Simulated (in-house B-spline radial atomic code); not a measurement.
Fr⁺. Computed with a B-spline radial atomic code. Model: all-electron spherical atom, spin shells full or empty, radial basis limit, no spin-orbit coupling, Breit or QED, empty-state partial waves extrapolated as (l+1/2)^-4, RPA, G0W0 and static COHSEX of the highest shell as one setting changes (uncorrelated shells keep exact exchange).

Empty levels are discrete states of a finite basis, so the steps are uneven.

Without the two-electron picture change, core correlation of heavy ions comes too large.

Given: element Fr; charge 1; filled core Xe; hamiltonian one-electron scalar X2C; mean-field start PBE0; highest l of empty states 9; nuclear rms radius 5.6951 fm; lowest nl shells left uncorrelated 11; highest mean-field shell 6p; box radius 23.78 bohr.

Shell: 4f 7 7, 5d 5 5, 6s 1 1, 6p 3 3 (electrons up and down).

| highest empty level kept (hartree) | RPA correlation energy (hartree) | G0W0 level (eV) | G0W0 minus most complete (meV) | COHSEX level (eV) | linearised minus solved G0W0 (meV) |
| --- | --- | --- | --- | --- | --- |
| 1.33 | -0.41267 | -21.363 | 930.1 | -22.23 | -8.7 |
| 2.67 | ? | ? | ? | ? | ? |
| 4.67 | ? | ? | ? | ? | ? |
| 8 | -0.9756 | -22.068 | 225 | -23.87 | -14.1 |
| 13.33 | -1.1253 | -22.181 | 112.9 | -24.148 | -15.2 |
| 24 | -1.2342 | -22.244 | 49.4 | -24.317 | -15.8 |
| 40 | -1.3173 | -22.273 | 19.9 | -24.406 | -16.1 |
| 80 | -1.3676 | -22.288 | 5.7 | -24.451 | -16.3 |
| 160 | -1.3767 | -22.292 | 1.7 | -24.464 | -16.3 |
| 333.33 | -1.3792 | -22.293 | 0.5 | -24.469 | -16.3 |
| 800 | -1.3802 | -22.293 | 0.1 | -24.471 | -16.3 |
| 2666.7 | -1.3805 | -22.293 | 0 | -24.472 | -16.3 |

Task: What follows for highest empty level kept = 2.67?

Result: RPA correlation energy -0.61105 hartree; G0W0 level -21.675 eV; G0W0 minus most complete 618 meV; COHSEX level -22.933 eV; linearised minus solved G0W0 -10.7 meV.

Task: What follows for highest empty level kept = 4.67?

Result: RPA correlation energy -0.79708 hartree; G0W0 level -21.908 eV; G0W0 minus most complete 385.8 meV; COHSEX level -23.478 eV; linearised minus solved G0W0 -12.6 meV.

Timing: 12 timed runs behind this took 1.9 to 2.4 s of wall time each (median 2.2 s), on one thread of Arm Neoverse N1. The hosts were shared, so the times are rough.
